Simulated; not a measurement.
Results of a calculation; reference values are marked as such.
All-electron atom: Tc11+ in [Ar] 3d10 4p2 5p2 (not the ground configuration).

Level of theory: scalar-relativistic Kohn-Sham, r2SCAN, spin-unpolarised, spherical densities, finite nucleus; meta-GGA in the generalised Kohn-Sham scheme; Fermi nuclear charge, rms radius 4.4112 fm (a radial shooting solver on a logarithmic mesh with Libxc functionals).

Energy parts (eV):
part                       energy
total                 -115293.818
kinetic                119091.034
electron-nucleus      -270251.260
Hartree                 39146.256
exchange-correlation    -3279.848

Orbitals (lengths in bohr, moments of r in powers of bohr; <r^-3> diverges for s and p1/2):
orbital	occ.	eigenvalue (eV)	<r^4>	<r^-3>	<r>
1s	2	-21161.93	6.532e-06	-	0.03429
2s	2	-3240.246	0.001194	-	0.1494
2p	6	-2923.629	0.0008563	2773	0.1303
3s	2	-762.2656	0.05752	-	0.4117
3p	6	-657.0083	0.06218	477.8	0.4119
3d	10	-487.7793	0.06241	64.37	0.3919
4s	0	-273.3751	1.396	-	0.9406
4p	2	-239.7996	1.762	105.4	0.9903
4d	0	-188.2280	2.676	12.86	1.083
5p	2	-125.4221	19.70	38.69	1.848

The highest occupied level is 5p at -125.42 eV. The configuration is held as typed, so some empty levels lie below it. The electron density at the nucleus is 1.019e+05 e/bohr^3 (large components only).

Time and hardware: the calculation behind this took 0.1 s on one thread (processor not recorded).
